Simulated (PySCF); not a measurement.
Dipole polarisabilities along the noble gases, charge +2

Calculated with PySCF 2.14 for the ground configurations, without spin-orbit coupling: coupled response for Hartree-Fock and DFT. Mean α in bohr³, C₆ of like pairs in atomic units.

| species | α UHF | α PBE | α PBE0 | C₆ UHF | C₆ PBE | C₆ PBE0 |
| --- | --- | --- | --- | --- | --- | --- |
| Ne²⁺ [He] 2s2 2p4 (aug-cc-pVQZ with one added diffuse shell each of s, p, d, f, g type, non-relativistic) | 0.8307 | 0.8728 | 0.8574 | 1.034 | 1.110 | 1.083 |
| Ar²⁺ [Ne] 3s2 3p4 (aug-cc-pV(Q+d)Z with one added diffuse shell each of s, p, d, f, g type, non-relativistic) | 4.798 | 4.830 | 4.798 | 16.82 | 16.96 | 16.81 |
| Kr²⁺ [Ar] 3d10 4s2 4p4 (aug-cc-pVQZ-PP with one added diffuse shell each of s, p, d, f, g type with ECP10MDF, ECP) | 7.423 | 7.561 | 7.481 | 36.27 | 37.09 | 36.60 |
| Xe²⁺ [Kr] 4d10 5s2 5p4 (aug-cc-pVQZ-PP with one added diffuse shell each of s, p, d, f, g type with ECP28MDF, ECP) | 12.80 | 12.86 | 12.76 | 90.05 | 90.52 | 89.64 |
| Rn²⁺ [Xe] 4f14 5d10 6s2 6p4 (aug-cc-pVQZ-PP with one added diffuse shell each of s, p, d, f, g type with ECP60MDF, ECP) | 15.23 | 15.51 | 15.32 | 128.2 | 130.8 | 129.0 |
